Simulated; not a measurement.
Calculated with an electronic-structure code (gas phase, PBE0-D4/def2-TZVP geometries, no zero-point term in ΔE). CCSD(T)/CBS adds triple-zeta CCSD(T) − MP2 to the extrapolated MP2 energy (def2 sets, frozen cores). Double bonds are as drawn, so ΔE can hold a change between cis and trans. DFT in def2-TZVPP. B3LYP here is the variant with VWN-RPA as its local correlation; programs differ in this. def2 core potentials past Kr. For Se, Zr outer-core shells are correlated without core-valence functions, which leaves a few kJ/mol of doubt a bond. Scalar relativity is left out up to krypton. One conformer a species, not always the lowest.

`C/N=C\[Se]C` + `C[O][Zr]([NH2])([OH])[F]` → `C[O][Zr]([OH])([F])[Se]C` + `C/N=C\N`  (formal exchange of groups at the Se–C bond)

`C/N=C\[Se]C`:

Z-matrix (Å, degrees):
```
C
N 1 1.439
H 1 1.100 2 112.5
H 1 1.090 2 109.8 3 121.3
H 1 1.096 2 109.9 3 -120.3
C 2 1.253 1 119.4 3 37.1
Se 6 1.919 2 127.0 1 0.3
H 6 1.091 2 120.1 1 179.5
C 7 1.943 6 95.7 2 -175.2
H 9 1.089 7 110.1 6 -56.6
H 9 1.088 7 110.4 6 66.1
H 9 1.089 7 106.7 6 -175.0
```

`C[O][Zr]([NH2])([OH])[F]`:

```xyz
12

C    -2.186    0.836   -0.299
O    -0.884    0.353   -0.317
Zr    0.877   -0.389   -0.380
N     1.952    0.412    1.154
O     0.967   -2.303   -0.193
F     1.645    0.141   -2.069
H    -2.353    1.453    0.591
H    -2.906    0.010   -0.284
H    -2.381    1.448   -1.186
H     1.890    1.360    1.499
H     2.631   -0.091    1.709
H     0.749   -3.230   -0.226
```

`C[O][Zr]([OH])([F])[Se]C`:

```xyz
14

C    -0.539   -2.011    1.229
O     0.050   -1.212    0.255
Zr    0.689   -0.103   -1.149
O     0.597   -0.945   -2.862
F     2.474    0.432   -0.689
Se   -0.813    1.995   -1.219
C    -0.287    2.450    0.628
H     0.096   -2.054    2.119
H    -1.515   -1.606    1.514
H    -0.682   -3.030    0.854
H     0.507   -1.570   -3.576
H    -1.060    2.113    1.315
H    -0.188    3.532    0.677
H     0.672    2.010    0.905
```

`C/N=C\N`:

```xyz
10

C     0.937    0.788   -0.640
N     0.121   -0.310   -1.098
C    -0.685   -0.817   -0.262
N    -0.907   -0.428    1.032
H     1.593    1.117   -1.446
H     0.334    1.652   -0.328
H     1.581    0.510    0.210
H    -1.320   -1.643   -0.586
H    -0.245    0.181    1.479
H    -1.410   -1.050    1.638
```

**Question.** Is it downhill or uphill in electronic energy at CCSD(T)/CBS, and by how much? (Best estimate.)

**Answer.** Computed: Downhill: ΔE = -0.39 eV.

**Question.** What do these levels give: PBE-D4, r2SCAN-D4, B3LYP-D4, ωB97M-V, PBE, PBE0, B3LYP, MP2/def2-TZVPP, CCSD(T)/def2-TZVPP, HF/def2-QZVPP, MP2/def2-QZVPP, MP2/CBS(def2)? (Estimate.)

**Answer.** Computed: PBE-D4 -0.41, r2SCAN-D4 -0.44, B3LYP-D4 -0.41, ωB97M-V -0.44, PBE -0.41, PBE0 -0.49, B3LYP -0.40, MP2/def2-TZVPP -0.42, CCSD(T)/def2-TZVPP -0.40, HF/def2-QZVPP -0.54, MP2/def2-QZVPP -0.41, MP2/CBS(def2) -0.40 eV.

Largest T1 diagnostic among the species: 0.016.

In def2-TZVPP, CCSD(T) changes the Hartree–Fock value by +0.14 eV (the triples alone add +0.00 eV) and MP2 changes it by +0.13 eV. From PBE to PBE0 (25 % exact exchange), in def2-TZVPP and without D4, ΔE moves by −0.08 eV.

Wall-clock times of runs on species here (10 to 14 atoms): PBE-D4/def2-TZVPP single point (4 runs), 1.2 to 3.2 s each on 2 to 4 threads, plus one NVIDIA H100 GPU for 2 of the runs; B3LYP-D4/def2-TZVPP single point (4 runs), 2.1 to 3.5 s each on 2 to 4 threads, plus one NVIDIA H100 GPU for 2 of the runs; wB97M-V/def2-TZVPP single point (4 runs), 4.4 to 6.5 s each on 2 to 4 threads, plus one NVIDIA H100 GPU for 2 of the runs; B97M-V/def2-TZVPP single point (2 runs), 3.4 to 7 s each on 2 threads, plus one NVIDIA H100 GPU for one of the runs; CCSD(T)/def2-TZVPP single point (4 runs), 10 s to 1.7 min each on 2 to 4 threads, plus one NVIDIA H100 GPU for 2 of the runs; PBE0-D4/def2-TZVP vibrational analysis (2 runs), 95 s to 2.5 min each on 2 threads, plus one NVIDIA H100 GPU for one of the runs. They ran on various AMD EPYC and Intel Xeon processors (where recorded). Some hosts and some GPUs were shared, so the times are rough. The program was a development build.
